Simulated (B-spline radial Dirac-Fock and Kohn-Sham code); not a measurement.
# Cf 4f7/2: cross section and angular parameters

System: neutral californium in the configuration [Rn] 5f10 7s2; threshold 520.0 eV (tabulated edge). The computed values come from a radial B-spline solver: Dirac-Hartree-Slater photoionisation with a Latter tail; cross sections with all multipoles, angular parameters from the dipole term and its interference with E2.

For linearly polarised light dσ/dΩ = σ/(4π) [1 + β P₂(cos θ) + (δ + γ cos²θ) sin θ cos φ], with θ from the polarisation vector and φ the angle between the beam and the projection of the electron momentum on the plane normal to the polarisation.

```csv
hν (eV),σ (kb),β,γ,δ
819,1840,0.378,-0.039,-0.002
1000,1300,0.543,-0.062,0.007
1130,1010,0.652,-0.065,0.016
1720,353,0.930,0.013,0.052
1770,326,0.943,0.024,0.055
1860,284,0.963,0.045,0.060
2110,197,1.006,0.108,0.072
5414.7,8.94,1.008,0.914,0.199
7330,?,?,?,?
8047.8,2.04,0.909,1.340,0.292
8640,1.55,0.889,1.416,0.313
11800,0.449,0.793,1.735,0.418
12800,0.323,0.767,1.815,0.451
13000,0.303,0.762,1.830,0.457
```

Problem. Give the values at 7330 eV.

Solution. σ = 2.91 kb, β = 0.935, γ = 1.240, δ = 0.267.
